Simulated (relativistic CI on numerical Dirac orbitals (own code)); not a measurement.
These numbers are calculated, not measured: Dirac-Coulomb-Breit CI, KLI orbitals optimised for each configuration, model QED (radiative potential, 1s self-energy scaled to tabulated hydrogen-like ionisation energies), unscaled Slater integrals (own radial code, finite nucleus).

Configurations in the expansion (outside the closed core [Ne]): 3s²3p², 3s²3p3d, 3s3p³, 3s²3d², 3p⁴, 3s3p²3d, 3p²3d², 3s3p3d², 3p³3d, 3s²3d4s, 3s²3d4p, 3s²3p4s, 3s²3p4p, 3s3p3d4s, 3p³4s, 3s²3p4d, 3s3p3d4p, 3s²3p4f, 3p³4p, 3s3p²4s, 3p²3d4s, 3s3p²4p, 3p²3d4p, 3s3p²4d, 3s²4s², 3s3p²4f, 3s²3p5s, 3s²4s4p, 3s²3p5p, 3s²3p5d, 3s²4p², 3s²3p5f, 3s²3p5g, 3s3p4s², 3s3p4s4p, 3s3p²5s. Levels of other configurations are missing.

At this charge energies of transitions that change n are usually good to better than 1 %, and those within a shell (Δn = 0) to a few per cent.

Outline of the computed level scheme of Db XCII. Lowest level of each configuration: 3s²3p² ³P0 at 0.00 eV; 3s3p³ ³P°2 at 2381.37 eV; 3s²3p3d ³F°2 at 2416.35 eV; 3s3p²3d ³D1 at 2731.91 eV; 3p⁴ ³P2 at 4813.07 eV; 3s²3d² ³F2 at 4898.60 eV.

Some strong electric-dipole decays among the lowest 45 levels: 3s²3d² ³F2 → 3s²3p3d ³D°1 (1.8e+14 s⁻¹); 3s²3p3d ³D°1 → 3s²3p² ³P0 (1.6e+14 s⁻¹); 3s3p²3d ³D1 → 3s3p³ ¹P°1 (1.5e+14 s⁻¹); 3s²3p3d ³P°1 → 3s²3p² ³P1 (1.4e+14 s⁻¹); 3s3p³ ¹D°2 → 3s²3p² ¹D2 (1.3e+14 s⁻¹); 3s²3p3d ³P°0 → 3s²3p² ³P1 (1.1e+14 s⁻¹); 3s²3d² ³P0 → 3s3p³ ¹P°1 (1.1e+14 s⁻¹); 3s3p²3d ³D2 → 3s3p³ ³P°2 (8.2e+13 s⁻¹).

LS names give the leading component of a level, which can be under half, so a name can repeat, a term be missing and a line seem to break the LS rules.

The run behind this took 3.1 s (wall time) on one thread (processor not recorded).
